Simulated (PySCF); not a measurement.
Gas-phase reaction: 2 SnH3F + 4 O → Sn2O2 + 2 FO + 3 H2

Computed with PySCF and rigid-rotor harmonic-oscillator thermochemistry at 1 bar. † marks an energy on the PBE0/def2-TZVP geometry and frequencies; other levels use their own. MP2 and CCSD(T) freeze the core. Open shells (unrestricted): O (multiplicity 3, electronic degeneracy 9), FO (multiplicity 2, electronic degeneracy 4); the rest are closed-shell singlets. Spin-orbit splitting is ignored; it lowers the true energy and changes the entropy of O, FO. B3LYP is the form with VWN-RPA correlation. Sn: scalar-relativistic def2 core potential, no spin-orbit coupling. SnH3F, Sn2O2: computed as isolated molecules; such fragments, hydroxides, amides, oligomers or adducts are transient or little studied in the gas. MP2 isn't extrapolated to the basis-set limit; its ΔH°(298 K) is -568.1 kJ in def2-SVP and -726.5 kJ in def2-TZVPP. CCSD(T) isn't extrapolated to the basis-set limit; its ΔH°(298 K) is -520.9 kJ in def2-SVP and -629.7 kJ in def2-TZVPP. The harmonic model lacks anharmonicity and excited electronic states, which grow with temperature; levels with a mode under 35 cm⁻¹ are left out.

| level | ΔE electronic, kJ | ΔH°(298 K), kJ | ΔS°(298 K), J/K | ΔG°(600 K), kJ |
|---|---|---|---|---|
| B3LYP/def2-TZVP† | -732 | -730 | -37 | -708 |
| BLYP/def2-TZVP† | -882 | -880 | -37 | -858 |
| CCSD(T)/def2-SVP† | -523 | -521 | -37 | -499 |
| M06-2X/def2-TZVP† | -702 | -699 | -37 | -678 |
| MP2/def2-TZVPP† | -729 | -726 | -37 | -705 |
| PBE/def2-SVP | -903 | -900 | -32 | -882 |
| PBE/def2-TZVP† | -902 | -900 | -37 | -878 |
| PBE0/def2-QZVP† | -685 | -683 | -37 | -661 |
| ωB97M-V/def2-TZVP† | -703 | -701 | -37 | -679 |
ΔH° is lowest at PBE/def2-SVP and highest at CCSD(T)/def2-SVP†. No reference value is set beside these.
